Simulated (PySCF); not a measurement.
CH4F2GeO

The system: CH4F2GeO, a small molecule; neutral, singlet. The structure, one conformer, was relaxed in the gas phase by PBE0-D3(BJ)/def2-SVP. No frequency run checks that it is a minimum.

SMILES: [CH3][Ge]([OH])([F])[F]

```xyz
9

Ge    0.515    0.249    0.172
C    -1.333   -0.080   -0.180
F     0.852    0.512    1.849
F     1.062    1.720   -0.556
O     1.536   -1.057   -0.383
H    -1.741   -0.757    0.582
H    -1.431   -0.542   -1.172
H    -1.884    0.870   -0.161
H     2.467   -0.939   -0.161
```
Atom numbers follow the order of the file, from 1.

Shieldings: GIAO PBE0/pcSseg-2. Shifts are against computed references at the same level: C TMS (σ 184.1 ppm), H TMS (σ 31.24 ppm). Core levels by delta-SCF with SCAN, pcX-2 on the ionised atom and pcseg-1 elsewhere, spin-free X2C; from the vacuum level, for chosen atoms.

(1) Give the NMR and core-level values of the distinct atoms.

(2) By CAM-B3LYP/def2-SVPD (TDDFT singlets, Tamm-Dancoff triplets, ionisation by delta-SCF), where does absorption start, and what does vertical ionisation take?

Results:

(1) 
```tsv
atoms	bonded to	σ (ppm)	δ (ppm)	core level (eV)
Ge1	1 C + 2 F + 1 O	1322.6	-	-
C2	1 Ge + 3 H	189.8	-5.6	1s 291.63
F3	1 Ge	328.5	-	1s 691.76
F4	1 Ge	326.4	-	1s 691.73
O5	1 Ge + 1 H	274.6	-	1s 538.98
H6 H7 H8	1 C	30.48	0.76	-
H9	1 O	29.47	1.77	-
```

Values are those of this one static structure, with the three H of a rotating XH3 group averaged; atoms that internal rotation interchanges would show their mean in an NMR spectrum.

(2) The lowest singlet lies at 8.03 eV (f 0.037), the strongest of the first 6 at 9.23 eV (f 0.243), the lowest triplet at 7.51 eV; vertical ionisation takes 12.72 eV.

Shieldings and excitations lack spin-orbit coupling, which matters at and next to atoms heavier than Zn.

The 3 runs behind this took 81 s in all, one thread each of AMD EPYC 9R45 96-Core on a shared host, launched as `OMP_NUM_THREADS=1 python cluster_run.py task.json out`.
